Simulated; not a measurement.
The structure below was handed to an optimiser as a first guess. C3H9OSi (intended: SMILES [CH2][Si](C)(C)O), reference geometry (rough xTB geometry).

```xyz
14

C      0.5593     1.6811    -0.7434
Si    -0.0017     0.2186     0.2387
C     -1.4852    -0.6126    -0.6445
C      1.3699    -1.0813     0.4724
O     -0.4037     0.6352     1.7716
H      0.5084     2.6913    -0.3802
H      0.9634     1.5891    -1.7365
H     -2.3139     0.0777    -0.7736
H     -1.8479    -1.4608    -0.0718
H     -1.2022    -0.9722    -1.6271
H      0.9977    -1.9424     1.0173
H      2.2058    -0.6712     1.0286
H      1.7415    -1.4249    -0.4870
H     -1.0916     1.2723     1.9355
```
Charge 0, spin multiplicity 2.

Method: PBE/def2-TZVP, unrestricted.

After 21 energy evaluations the energy has fallen by 2.38 kcal/mol and the intended bonds are there. The end point (C1): minimum.

Final geometry:
Distances (Å): C1–Si2 1.856, C1–H6 1.095, C1–H7 1.094, Si2–C3 1.881, Si2–C4 1.876, Si2–O5 1.680, C3–H8 1.100, C3–H9 1.100, C3–H10 1.101, C4–H11 1.101, C4–H12 1.099, C4–H13 1.099, O5–H14 0.969; angles (°): Si2–C1–H6 122.4, Si2–C1–H7 123.7, H6–C1–H7 113.9, C1–Si2–C3 109.0, C1–Si2–C4 111.6, C1–Si2–O5 109.9, C3–Si2–C4 111.1, C3–Si2–O5 111.3, C4–Si2–O5 103.8, Si2–C3–H8 111.6, Si2–C3–H9 110.8, Si2–C3–H10 110.9, H8–C3–H9 107.9, H8–C3–H10 107.6, H9–C3–H10 107.9, Si2–C4–H11 110.1, Si2–C4–H12 110.8, Si2–C4–H13 111.3, H11–C4–H12 108.0, H11–C4–H13 108.2, H12–C4–H13 108.2, Si2–O5–H14 115.3.

At the end point <S²> = 0.75. Bonds are judged by distance (1.2 times the sum of covalent radii, 1.32 for bridging hydrogen, 1.5 where pieces are held stiffly; atoms across a flat four-ring of two O, N, S or halogen bridges, and doubly bridged s-block atoms, are not joined).
